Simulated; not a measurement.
Start from `F[CH2][GeH]1[CH2][O]1` and change one atom or group to get `C=[N][GeH]1[CH2][O]1`.

PBE0-D4/def2-TZVP geometries, multiplicity 1. Each molecule was computed in one conformer, which needn't be the lowest.

Scalar relativity is left out up to krypton.

| property | `F[CH2][GeH]1[CH2][O]1` |
| --- | --- |
| LUMO energy (PBE/def2-TZVPP) / eV | -1.61 |
| size of the dipole moment (B3LYP/def2-TZVPP) / D | 0.74 |
| HOMO energy (PBE/def2-TZVPP) / eV | -6.07 |
| HOMO–LUMO gap (PBE/def2-TZVPP) / eV | 4.46 |
| LUMO energy (B3LYP/def2-TZVPP) / eV | -1.03 |
| HOMO–LUMO gap (B3LYP/def2-TZVPP) / eV | 5.99 |

(1) What does the change do to each property? (Estimate.)

Results:

(1) Computed: 
```csv
property,`C=[N][GeH]1[CH2][O]1`,shift
LUMO energy (PBE/def2-TZVPP) / eV,-2.25,-0.64
size of the dipole moment (B3LYP/def2-TZVPP) / D,0.97,0.23
HOMO energy (PBE/def2-TZVPP) / eV,-5.98,0.09
HOMO–LUMO gap (PBE/def2-TZVPP) / eV,3.72,-0.74
LUMO energy (B3LYP/def2-TZVPP) / eV,-1.48,-0.45
HOMO–LUMO gap (B3LYP/def2-TZVPP) / eV,5.49,-0.50
```

With PBE0 the HOMO rises by 0.06 eV and the LUMO falls by 0.47 eV, so the gap narrows by about 0.53 eV. PBE moves the HOMO by 0.09 eV and ωB97M-V by 0.07 eV. Dipoles are sizes alone; their direction can turn.

B3LYP here is the variant with VWN-RPA as its local correlation; programs differ in this.

Positive LUMOs are unbound, so they and the gaps depend on the basis.

Wall-clock times of runs on species here (10 atoms): PBE0-D4/def2-TZVPP single point (2 runs), 2 to 2.6 s each; wB97M-V/def2-TZVPP single point (2 runs), 6.5 to 10 s each; B97M-V/def2-TZVPP single point, 8.5 s; PBE0-D4/def2-TZVP relaxation (2 runs), 28 to 41 s each; PBE0-D4/def2-TZVP vibrational analysis, 2.2 min. They ran on 4 threads of Arm Neoverse V2 or Intel Xeon Platinum 8488C. The hosts were shared, so the times are rough. The program was a development build.
